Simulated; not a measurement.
Computed with frozen-core CCSD(T)/cc-pVTZ // PBE0-D4/def2-TZVP. The geometry is that of the parent before the electron was removed.

Input:
```yaml
crystal:
  periodic: [false, false, false]
  atoms:
    - { symbol: Si, position_ang: [-1.265388, -0.210347, 0.257756] }
    - { symbol: C, position_ang: [0.077662, 0.938586, -0.16801] }
    - { symbol: C, position_ang: [1.330048, 0.838743, 0.039156] }
    - { symbol: Si, position_ang: [0.916149, -1.100897, 0.255239] }
    - { symbol: H, position_ang: [-1.916165, 0.167696, 1.531044] }
    - { symbol: H, position_ang: [-2.24444, -0.501684, -0.813496] }
    - { symbol: H, position_ang: [2.242256, 1.406925, 0.103925] }
    - { symbol: H, position_ang: [0.889032, -1.552205, -1.196956] }
basis:
  gaussian: { orbitals: cc-pVTZ }
correlation:
  method: ccsd_t
total_charge: 1
magnetization:
  spin_polarized: true
  initial_magnetization: 1
```

Output:

```
WARN dft: RAYON_NUM_THREADS=2 ignored (pool sized by the plan → 2); use --threads N
Functional definition: HF
1063 factors; integrals over basis functions are off by at most 1.1e-3 eV
mean field evaluation 1: about -17833.0687 eV, gradient 3.1e1 eV
mean field evaluation 2: about -17833.0843 eV, gradient 3.1e1 eV
mean field evaluation 4: about -17839.3426 eV, gradient 3.7e0 eV
mean field evaluation 8: about -17839.6757 eV, gradient 3.8e-1 eV
mean field evaluation 16: about -17839.6924 eV, gradient 3.0e-6 eV
mean field evaluation 32: about -17839.6117 eV, gradient 7.9e-1 eV
mean field evaluation 64: about -17837.7262 eV, gradient 4.7e-1 eV
mean field -17839.69243592 eV, -655.5966048421 hartree, gradient 3.0e-6 eV, S^2 0.856484; 2 other end points of the search recorded, 0 dependent functions left out
12 core orbitals not correlated
reference -17839.69243592 eV, -655.5966048421 hartree; 10, 9 occupied and 162, 163 virtual orbitals, 1063 factors
second order -13.46459152 eV of doubles, -0.00000000 eV of singles
cycle   1  -13.95634260 eV  change   -4.9e-1 eV  update   1.2e-1
cycle   2  -14.49002696 eV  change   -5.3e-1 eV  update   4.3e-2
cycle   3  -14.64369020 eV  change   -1.5e-1 eV  update   2.9e-2
cycle   4  -14.64987580 eV  change   -6.2e-3 eV  update   1.3e-2
cycle   5  -14.65389577 eV  change   -4.0e-3 eV  update   6.8e-3
cycle   6  -14.65583842 eV  change   -1.9e-3 eV  update   2.9e-3
cycle   7  -14.65636854 eV  change   -5.3e-4 eV  update   1.4e-3
cycle   8  -14.65700791 eV  change   -6.4e-4 eV  update   8.2e-4
cycle   9  -14.65688295 eV  change    1.2e-4 eV  update   5.1e-4
cycle  10  -14.65671210 eV  change    1.7e-4 eV  update   3.0e-4
cycle  11  -14.65684202 eV  change   -1.3e-4 eV  update   1.9e-4
cycle  12  -14.65683679 eV  change    5.2e-6 eV  update   1.2e-4
cycle  13  -14.65687763 eV  change   -4.1e-5 eV  update   6.3e-5
cycle  14  -14.65681462 eV  change    6.3e-5 eV  update   3.3e-5
cycle  15  -14.65679165 eV  change    2.3e-5 eV  update   1.5e-5
perturbative correction -0.81254862 eV, -0.0298606109 hartree
Total energy: -17855.16177618 eV, -656.1650926114 hartree
```

Cost: roughly 6 core-minutes.
